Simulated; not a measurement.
Consider the ligand exchange at the Si–C bond: `[SiH3]C=C([SiH3])[SiH3]` + `NN[SiH3]` → `NN([SiH3])[SiH3]` + `[SiH3]/C=C/[SiH3]`.

Gas-phase electronic energies from the program, PBE0-D4/def2-TZVP geometries. CBS: MP2 limit from def2 TZ/QZ plus the TZ coupled-cluster correction, frozen cores. This one scheme is used for every species. One conformer a species, not always the lowest.

| species | CCSD(T)/CBS(def2) energy (Eh) |
| --- | --- |
| `[SiH3]C=C([SiH3])[SiH3]` | -949.31768 |
| `NN[SiH3]` | -402.05945 |
| `NN([SiH3])[SiH3]` | -692.36045 |
| `[SiH3]/C=C/[SiH3]` | -659.04033 |

Task: Work out ΔE.

Result: ΔE = (-692.36045) + (-659.04033) − (-949.31768) − (-402.05945) = -0.02365 Eh = -14.8 kcal/mol.

Largest T1 diagnostic among the species: 0.013.

In def2-TZVPP, CCSD(T) changes the Hartree–Fock value by +3.0 kcal/mol (the triples alone add +0.5 kcal/mol) and MP2 changes it by +2.9 kcal/mol. The D4 term adds +1.2 kcal/mol with B3LYP and +0.7 kcal/mol with PBE0; it sums over pairs of atoms, weighted by their polarisabilities, and B3LYP, whose exchange is more repulsive, gets the larger term.

B3LYP here is the variant with VWN-RPA as its local correlation; programs differ in this.

Wall times of runs on species here: PBE0-D4/def2-TZVP vibrational analysis (3 runs), 46 to 92 s each. They ran on 2 to 4 threads of AMD EPYC 7R13 or Intel Xeon Platinum 8581C (where recorded), plus one NVIDIA H100 GPU for one of the runs. Some shared hosts and GPUs; development build.
